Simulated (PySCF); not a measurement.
A survey of 33S NMR shifts

- GIAO PBE0/pcSseg-1 shieldings
- GFN2-xTB geometry
- code: PySCF
- in vacuum, one averaged value for each set of equivalent atoms, non-relativistic, one conformer

Shieldings were converted by a linear fit to measured shifts: 33S: δ = 158.28 − 0.937σ (rms 33.3 ppm, 20 shifts vs sulfate, solution or neat liquid). A few per cent of atoms miss by over 2 rms, more outside the fitted compound classes.

(1) Give the 33S shifts of `CC(=S)O[SiH2]SC[SiH3]`, `CC(=S)C[Si@@H](O)[SiH2]S`.

(2) Order these by 33S shift, lowest first.
A. C#CC([SiH3])=C=S
B. [SiH3]C[Si@H]([SiH2][SiH3])S[SiH3]
C. [SiH3]CCCCS[SiH3]
D. C#CC1=C[SiH2]S1

Answers

(1) 
| compound | environment | δ (ppm) |
| --- | --- | --- |
| [CH3:1][C:2](=[S:3])[O:4][SiH2:5][S:6][CH2:7][SiH3:8] | S3: thione sulfur | 250 |
| [CH3:1][C:2](=[S:3])[O:4][SiH2:5][S:6][CH2:7][SiH3:8] | S6: sulfur bonded to C, Si | -446 |
| [CH3:1][C:2](=[S:3])[CH2:4][Si@@H:5]([OH:6])[SiH2:7][SH:8] | S3: thione sulfur | 425 |
| [CH3:1][C:2](=[S:3])[CH2:4][Si@@H:5]([OH:6])[SiH2:7][SH:8] | S8: sulfur bonded to Si, H | -594 |

(2) B (-607 ppm, sulfur bonded to 2 Si), C (-511 ppm, sulfur bonded to C, Si), D (-302 ppm, sulfur bonded to C, Si, in a 4-membered ring), A (-89 ppm, thione sulfur).

Time and hardware: 6 timed runs behind this (PBE0/pcSseg-1 NMR shielding; inputs of 10 to 21 atoms) took 27 s to 1.8 min of wall time each (median 59 s), on one thread of Arm Neoverse N1 or Arm Neoverse V1. The hosts were shared with other jobs, which can slow a run.
